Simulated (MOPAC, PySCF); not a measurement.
[Os(NH3)4(Cl)2], neutral singlet in the gas phase. 

Cartesian coordinates (Å):
```xyz
19

Os     0.0016     0.0008    -0.0049
N      1.0495    -1.8086    -0.4293
H      0.4709    -2.6290    -0.6582
H      1.6974    -2.1396     0.3022
H      1.6271    -1.5789    -1.2643
N      1.3776     0.3796     1.5811
H      2.2452    -0.1787     1.5725
H      0.8545     0.1147     2.4413
H      1.6936     1.3537     1.6885
N     -1.0450     1.8110     0.4184
H     -1.6935     2.1411    -0.3131
H     -0.4649     2.6311     0.6441
H     -1.6220     1.5844     1.2547
N     -1.3751    -0.3781    -1.5901
H     -1.6907    -1.3523    -1.6973
H     -0.8534    -0.1126    -2.4510
H     -2.2429     0.1799    -1.5799
Cl    -1.3542    -0.7604     1.8847
Cl     1.3565     0.7635    -1.8946
```
Charge 0, multiplicity 1.

All levels are single points at this geometry (TPSS-D3(BJ)/def2-SVP); Pople sets use spherical d functions. Orbital energies aren't observables, and empty levels follow the basis.

PBE-D3(BJ)/def2-TZVP in PySCF gives HOMO (eV) = -2.61.

**Question.** Estimate the HOMO (eV) from each of these levels: B3LYP-D3(BJ)/def2-TZVP in PySCF; TPSSh-D3(BJ)/def2-TZVP in PySCF; B3LYP/6-311+G** (LANL2DZ on Os) in PySCF; B3LYP/6-31G* (LANL2DZ on Os) in PySCF; B3LYP/LANL2DZ in PySCF; BP86/6-31G* (LANL2DZ on Os) in PySCF; M06-2X/6-31G* (LANL2DZ on Os) in PySCF; PBE/6-31G* (LANL2DZ on Os) in PySCF; SVWN5/6-31G* (LANL2DZ on Os) in PySCF; HF/6-31G* (LANL2DZ on Os) in PySCF; PM6 in MOPAC; PM7 in MOPAC.

**Answer.** 
```json
[
 {"level": "B3LYP-D3(BJ)/def2-TZVP in PySCF", "HOMO (eV)": "-3.65"},
 {"level": "TPSSh-D3(BJ)/def2-TZVP in PySCF", "HOMO (eV)": "-3.15"},
 {"level": "B3LYP/6-311+G** (LANL2DZ on Os) in PySCF", "HOMO (eV)": "-3.76"},
 {"level": "B3LYP/6-31G* (LANL2DZ on Os) in PySCF", "HOMO (eV)": "-3.37"},
 {"level": "B3LYP/LANL2DZ in PySCF", "HOMO (eV)": "-3.11"},
 {"level": "BP86/6-31G* (LANL2DZ on Os) in PySCF", "HOMO (eV)": "-2.36"},
 {"level": "M06-2X/6-31G* (LANL2DZ on Os) in PySCF", "HOMO (eV)": "-5.22"},
 {"level": "PBE/6-31G* (LANL2DZ on Os) in PySCF", "HOMO (eV)": "-2.27"},
 {"level": "SVWN5/6-31G* (LANL2DZ on Os) in PySCF", "HOMO (eV)": "-2.34"},
 {"level": "HF/6-31G* (LANL2DZ on Os) in PySCF", "HOMO (eV)": "-7.06"},
 {"level": "PM6 in MOPAC", "HOMO (eV)": "-5.08"},
 {"level": "PM7 in MOPAC", "HOMO (eV)": "-4.94"}
]
```
